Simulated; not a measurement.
The numbers below are computed, except where a source is named.
Task: Coherent X-ray form factor from a spherical all-electron density. Level of theory: Dirac Kohn-Sham, RPBE, spin-unpolarised, spherical densities, point nucleus (a radial shooting solver on a logarithmic mesh with Libxc functionals).

| sin(theta)/lambda (1/angstrom) | f0 (electrons) |
|---|---|
| 0.05 | 103.059 |
| 0.1 | 100.415 |
| 0.15 | 96.516 |
| 0.2 | 91.893 |
| 0.25 | 86.996 |
| 0.3 | 82.138 |
| 0.4 | 73.173 |
| 0.5 | 65.538 |
| 0.6 | 59.170 |
| 0.8 | 49.389 |
| 1 | 42.354 |
| 1.25 | 35.917 |
| 1.5 | 30.924 |
| 2 | 23.096 |

The species is in the configuration that NIST lists as its ground one. Which atom or ion scatters so?

Result: The bohrium ion Bh3+, [Rn] 5f14 6d4. Extrapolating in s^2 from the first two rows gives f0(0) = 103.9, near the electron count 104; among species with that count, the fall with angle is slower the higher Z, and the table is that of Z = 107; from so few rows the species is fixed only to a neighbour or two.

The run behind this needed 0.22 s on one thread of Arm Neoverse V2. The host was shared with other jobs.
